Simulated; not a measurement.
`[BH2][SnH2][OH]` + `C=C[SiH2]N` → `BN[SiH2]C=C` + `[OH][SnH3]`  (cleavage of the B–Sn bond)

Computed with an electronic-structure code on PBE0-D4/def2-TZVP structures; ΔE is electronic, products minus reactants. CBS: MP2 limit from def2 TZ/QZ plus the TZ coupled-cluster correction, frozen cores. Functionals use def2-TZVPP. B3LYP here is the variant with VWN-RPA as its local correlation; programs differ in this. def2 core potentials past Kr. For Sn outer-core shells are correlated without core-valence functions, which leaves a few kJ/mol of doubt a bond. Each species was taken in one conformer, which may not be the lowest.

Is it downhill or uphill in electronic energy at CCSD(T)/CBS, and by how much? (An estimate is asked.)

The calculation gave: Downhill: ΔE = -151.7 kJ/mol.

What do these levels give: B97M-V, PBE0-D4, BHLYP-D4, B2PLYP, revPBE, PBE0, B3LYP, BHLYP, HF/def2-SVP, CCSD(T)/def2-SVP, CCSD/def2-TZVPP, SCS-MP2/def2-QZVPP? (Estimate.)

Computed: B97M-V -164.2, PBE0-D4 -154.6, BHLYP-D4 -158.8, B2PLYP -158.9, revPBE -149.9, PBE0 -154.2, B3LYP -158.0, BHLYP -159.1, HF/def2-SVP -164.5, CCSD(T)/def2-SVP -176.8, CCSD/def2-TZVPP -154.3, SCS-MP2/def2-QZVPP -155.4 kJ/mol.

Largest T1 diagnostic among the species: 0.014.

At CCSD(T), def2-SVP lies −25.1 kJ/mol from the extrapolated value and def2-TZVPP −4.5 kJ/mol. Leaving LDA and LC-ωPBE aside and taking each functional with its dispersion term where it has one, the values, not all of them listed here, spread over 10.1 kJ/mol, from B97M-V to revPBE-D4. LDA lies −12.1 kJ/mol from PBE without D4.

Wall times of runs on species here (6 to 13 atoms): LC-wPBE/def2-TZVPP single point (3 runs), 0.85 to 4.6 s each; BHLYP-D4/def2-TZVPP single point (4 runs), 0.85 to 7 s each; PBE0-D4/def2-TZVP relaxation (4 runs), 5.5 to 64 s each; PBE0-D4/def2-TZVP vibrational analysis (4 runs), 21 s to 5.3 min each. They ran on 2 to 4 threads of Arm Neoverse V1 or Arm Neoverse V2 (where recorded). Some hosts were shared, and the program was a development build.
